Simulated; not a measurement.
The platinum ion Pt2+, 76 electrons, occupied as [Kr] 4d10 4f14 5s1 5p6 5d9 (not the ground configuration). All-electron calculation, scalar-relativistic Kohn-Sham, r2SCAN, spin-polarised, spherical densities, finite nucleus; open shells are filled with parallel spins first (spin-orbit coupling, left out, can overturn this in heavy ions); meta-GGA in the generalised Kohn-Sham scheme; Fermi nuclear charge, rms radius 5.427 fm. Program: a radial shooting solver on a logarithmic mesh with Libxc functionals.

Radial electron density D(r) = 4 pi r^2 rho(r):

r (bohr)  D(r) (e/bohr)  spin D(r)
0.002667          37.77     0.0230
0.00308           44.85     0.0269
0.003557          52.71     0.0310
0.004108          61.25     0.0352
0.004745          70.22     0.0391
0.00548           79.31     0.0424
0.006278          87.57     0.0444
0.00725           95.45     0.0451
0.008373          101.8     0.0435
0.00967           106.1     0.0394
0.01117           107.9     0.0327
0.0129            107.1     0.0238
0.0149            104.1     0.0141
0.01707           100.3    0.00628
0.01971           96.76    0.00237
0.02276           95.66    0.00644
0.02629           98.76     0.0212
0.03036           106.8     0.0470
0.03506           119.0     0.0799
0.04017           131.6      0.110
0.04639           142.2      0.128
0.05357           145.8      0.126
0.06187           140.7      0.103
0.07145           129.3     0.0777
0.08252           117.6     0.0801
0.09454           112.9      0.128
0.1092            117.7      0.218
0.1261            128.5      0.289
0.1456            135.1      0.268
0.1682            128.5      0.137
0.1942            108.6   -0.00765
0.2225            86.97    -0.0107
0.257             73.50      0.204
0.2968            74.84      0.513
0.3428            83.63      0.630
0.3958            86.97      0.418
0.4572            77.89     0.0796
0.528             59.84     0.0255
0.6049            42.33      0.446
0.6986            29.34       1.23
0.8068            22.88       1.94
0.9317            20.00       2.23
1.076             17.60       2.05
1.243             14.39       1.59
1.424             10.86       1.12
1.644             7.327      0.697
1.899             4.497      0.395
2.193             2.510      0.197
2.533             1.257     0.0830
2.925            0.5533     0.0272
3.351            0.2202    0.00650
3.87            0.06895   0.000328
4.469           0.01724  -0.000409
5.162          0.003325  -0.000186

D(r) has 4 maxima, at r = 0.0114, 0.0531, 0.147, 0.383 bohr, and minima at 0.0222, 0.0945, 0.272 bohr, inside which lie 1.89, 11.00, 30.00 electrons.

Time and hardware: the calculation behind this needed 0.3 s of wall time on one thread (processor not recorded).
